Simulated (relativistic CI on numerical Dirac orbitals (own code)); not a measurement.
# Electric-dipole lines of Rf¹⁰⁰⁺

Calculated at this level of theory: Dirac-Coulomb-Breit CI, separate exchange-only KLI orbitals for each configuration, model QED (radiative potential, 1s self-energy scaled to tabulated hydrogen-like ionisation energies), unscaled Slater integrals (own radial code, finite nucleus).

Configuration list (outside the closed core 1s2): 2s2, 2s 2p, 2p2, 2p 3s, 2p 3p, 2s 3s, 2s 3p, 2s 3d, 2s 4s, 2s 4p, 2s 4d, 2s 4f, 3s2, 3s 3p, 3p2. Levels of other configurations are missing.

```csv
λ vac (Å),Lower,Upper,A (s⁻¹),log gf,S velocity/length
0.3557,2s 2p 3P°_1 [3],2s 4d 3D_2 [38],2.73e+15,-0.59,0.99
0.4406,2s 2p 3P°_2 [5],2p 3p 3D_3 [45],1.40e+15,-0.55,0.98
0.4419,2s2 1S_0 [1],2s 3p 1P°_1 [20],1.86e+15,-0.79,0.98
0.4464,2s 2p 3P°_0 [2],2s 3d 3D_1 [21],4.82e+15,-0.36,0.99
0.4470,2s 2p 3P°_1 [3],2s 3d 3D_2 [22],7.37e+15,0.04,0.99
0.4470,2s 2p 3P°_1 [3],2s 3d 3D_1 [21],2.28e+15,-0.69,0.99
0.4521,2s 2p 3P°_2 [5],2s 4d 3D_3 [39],2.22e+15,-0.32,0.99
0.4545,2s 2p 1P°_1 [6],2s 4d 1D_2 [40],2.04e+15,-0.50,0.99
0.4792,2s 2p 3P°_2 [5],2p 3p 3P_1 [30],3.35e+15,-0.46,0.99
0.4792,2s 2p 3P°_2 [5],2p 3p 3D_2 [29],1.97e+15,-0.47,0.99
0.4814,2s2 1S_0 [1],2s 3p 3P°_1 [13],2.56e+15,-0.57,0.99
0.4820,2s 2p 1P°_1 [6],2p 3p 3D_2 [29],1.96e+15,-0.47,0.99
0.4823,2s 2p 3P°_1 [3],2p 3p 3D_1 [17],2.64e+15,-0.56,0.99
0.6020,2s 2p 3P°_2 [5],2s 3d 3D_3 [25],6.72e+15,0.41,1.00
0.6056,2s 2p 1P°_1 [6],2s 3d 1D_2 [26],6.01e+15,0.22,0.99
0.6172,2s 2p 3P°_2 [5],2s 3d 3D_2 [22],1.05e+15,-0.52,1.00
0.7039,2s 2p 3P°_2 [5],2s 3s 3S_1 [11],1.30e+15,-0.54,1.00
0.7055,2p2 3P_2 [9],2p 3s 1P°_1 [28],1.29e+15,-0.54,1.00
0.7061,2p2 3P_2 [9],2p 3s 3P°_2 [27],7.67e+14,-0.54,1.00
0.7080,2p2 1D_2 [8],2p 3s 3P°_1 [16],1.26e+15,-0.55,1.00
1.3111,2s 3p 3P°_1 [13],2s 4d 3D_2 [38],4.71e+14,-0.22,0.99
1.5121,2s 2p 3P°_2 [5],2p2 3P_2 [9],3.79e+14,-0.19,1.00
1.5192,2s 2p 1P°_1 [6],2p2 1S_0 [10],7.77e+14,-0.57,0.96
1.5195,2s 2p 3P°_0 [2],2p2 3P_1 [7],2.51e+14,-0.58,1.01
1.5199,2s2 1S_0 [1],2s 2p 1P°_1 [6],4.94e+14,-0.29,1.02
1.5221,2s 3s 3S_1 [11],2p 3s 3P°_2 [27],3.68e+14,-0.19,1.03
1.5248,2s 2p 3P°_1 [3],2p2 1D_2 [8],3.66e+14,-0.20,1.02
1.5262,2s 3p 3P°_1 [13],2p 3p 3D_2 [29],3.70e+14,-0.19,1.02
1.5305,2s 3p 3P°_2 [19],2p 3p 3D_3 [45],3.68e+14,-0.04,1.02
1.5401,2s 2p 1P°_1 [6],2p2 3P_2 [9],3.60e+14,-0.19,1.02
1.6793,2s 3p 3P°_2 [19],2s 4d 3D_3 [39],7.16e+14,0.33,1.00
1.6801,2s 3p 1P°_1 [20],2s 4d 1D_2 [40],6.43e+14,0.13,1.00
1.6871,2s 3d 3D_1 [21],2s 4f 3F°_2 [42],1.29e+15,0.44,1.00
1.6881,2s 3d 3D_2 [22],2s 4f 3F°_3 [41],1.43e+15,0.63,1.00
1.7871,2s 3d 3D_3 [25],2s 4f 3F°_4 [43],1.43e+15,0.79,1.00
1.7929,2s 3d 1D_2 [26],2s 4f 1F°_3 [44],1.35e+15,0.66,1.00
2.0169,2s 3p 3P°_2 [19],2s 4s 3S_1 [31],3.38e+14,-0.21,1.01
5.1127,2s 3s 3S_1 [11],2s 3p 3P°_2 [19],6.14e+13,0.08,1.01
5.1571,2p 3s 3P°_0 [15],2p 3p 3P_1 [24],4.02e+13,-0.32,1.01
5.1703,2p 3s 3P°_1 [16],2p 3p 3D_2 [23],5.79e+13,0.06,1.02
5.2086,2p 3s 3P°_2 [27],2p 3p 3D_3 [45],5.85e+13,0.22,1.03
5.2338,2s 3s 1S_0 [12],2s 3p 1P°_1 [20],3.81e+13,-0.33,1.02
5.2993,2s 3p 3P°_1 [13],2s 3d 3D_2 [22],3.81e+13,-0.10,1.00
12.414,2s 4s 3S_1 [31],2s 4p 3P°_2 [35],1.48e+13,0.23,1.02
12.825,2s 4p 3P°_1 [33],2s 4d 3D_2 [38],1.18e+13,0.16,1.02
```

Terms are leading LS components. Brackets give the number of a level in order of energy, since labels repeat. The list gives strong lines, with weight on those to low levels, among the lowest 48 of 58 levels, so that lines to higher ones, which can be the strongest, are missing. Levels whose partners in the same complex of configurations lie outside the list can be far off, and so can their lines. Rates are taken at the computed energies, electric ones in the length gauge. A velocity-to-length ratio far from 1 marks an uncertain rate.

At this charge energies of transitions that change n are usually good to better than 1 %, and those within a shell (Δn = 0) to a few per cent.

LS names give the leading component of a level, which can be under half, so a name can repeat, a term be missing and a line seem to break the LS rules.

Timing: the calculation behind this needed 1.1 s of wall time on one thread (processor not recorded).
